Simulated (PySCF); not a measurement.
Pa(50+): ionisation energy

Pa(50+) [Kr] 4d5 (6S) → Pa(51+) [Kr] 4d4 (5D), as a difference of total energies. Computed with PySCF 2.14 in an even-tempered Gaussian basis (18 s from 6.4 bohr⁻², ratio 2.5; 14 p from 8.3 bohr⁻², ratio 2.5; 8 d from 8.3 bohr⁻², ratio 2.5; 4 f from 37 bohr⁻², ratio 2.7; 3 g from 56 bohr⁻², ratio 2.7), with scalar relativity by spin-free X2C-1e. The calculations carry no spin-orbit coupling.

```
method  ionisation energy (eV)
   UHF                  2872.1
  TPSS                  2871.2
  PW91                  2871.7
```

Spin-orbit coupling is strong in these open shells (close to jj coupling). The scalar numbers leave it out and a first-order estimate fails, so it can dominate the gap to the real levels.

Breit and QED terms and the two-electron picture change are absent.

For comparison: 2837 ± 4 eV (theoretical estimate listed by NIST; NIST Atomic Spectra Database, ionization energies).
